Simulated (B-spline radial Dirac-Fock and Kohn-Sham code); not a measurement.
# X-ray scattering factor of Md²⁰⁺

System: the Md²⁰⁺ ion in the configuration [Xe] 4f14 5d10 5f1 6s2.

Input file task.json (cfg lists n, l and occupation; rrms is the nuclear radius in fm):

```json
{"items": [{
  "Z": 101,
  "q": 20,
  "cfg": [[1, 0, 2], [2, 0, 2], [2, 1, 6], [3, 0, 2], [3, 1, 6], [3, 2, 10], [4, 0, 2], [4, 1, 6], [4, 2, 10], [4, 3, 14], [5, 0, 2], [5, 1, 6], [5, 2, 10], [5, 3, 1], [6, 0, 2]],
  "A": 258,
  "rrms": 5.8921,
  "do": ["scatter"],
  "s": [0.0, 0.05, 0.1, 0.15, 0.2, 0.25, 0.3, 0.35, 0.4, 0.45, 0.5, 0.6, 0.7, 0.8, 0.9, 1.0, 1.1, 1.2, 1.4, 1.6, 1.8, 2.0, 2.5, 3.0, 3.5, 4.0, 5.0, 6.0],
  "pz": [0, 0.1, 0.2, 0.3, 0.4, 0.5, 0.6, 0.8, 1.0, 1.2, 1.4, 1.6, 1.8, 2.0, 2.5, 3.0, 4.0, 5.0, 7.0, 10.0, 15.0, 20.0, 30.0, 40.0, 60.0, 100.0],
  "hv_scatter": [2000, 5000, 10000, 20000, 50000, 200000, 500000, 1000000]
}]}
```

Run with: `python xray_run.py task.json out`

These are calculated numbers from an atomic code on a B-spline grid; the model is Dirac-Fock orbitals of the configuration average with a finite nucleus. f₀ is the Fourier transform of the spherical electron density, S the Waller-Hartree incoherent function, and s = sin θ/λ. The electron scattering factor follows from the Mott-Bethe formula f_e = 0.023934 Å⁻¹·(Z − f₀)/s².

```
s (Å⁻¹)      f₀       S  f_e (Å)
      0  81.000   0.000        –
   0.05  80.725   0.261  194.102
    0.1  79.913   1.013   50.469
   0.15  78.600   2.171   23.828
    0.2  76.841   3.619   14.455
   0.25  74.708   5.238   10.068
    0.3  72.282   6.930    7.637
   0.35  69.646   8.628    6.126
    0.4  66.883  10.299    5.104
   0.45  64.065  11.936    4.365
    0.5  61.258  13.544    3.805
    0.6  55.868  16.693    3.001
    0.7  50.978  19.747    2.443
    0.8  46.685  22.666    2.031
    0.9  42.971  25.431    1.715
      1  39.757  28.052    1.466
    1.1  36.950  30.533    1.267
    1.2  34.460  32.860    1.106
    1.4  30.162  36.972    0.865
    1.6  26.504  40.393    0.696
    1.8  23.359  43.323    0.574
      2  20.708  45.949    0.480
    2.5  16.129  51.712    0.325
      3  13.630  56.607    0.232
    3.5  11.952  60.569    0.174
      4  10.443  63.608    0.135
      5   7.755  67.810    0.089
      6   5.999  70.679    0.063
```

f₀ starts at the number of electrons, 81, and has fallen to half at s ≈ 0.98 Å⁻¹. The sum of ⟨r²⟩ over the electrons is 14.97 bohr². For an ion f_e diverges as s goes to zero, because of the net charge.
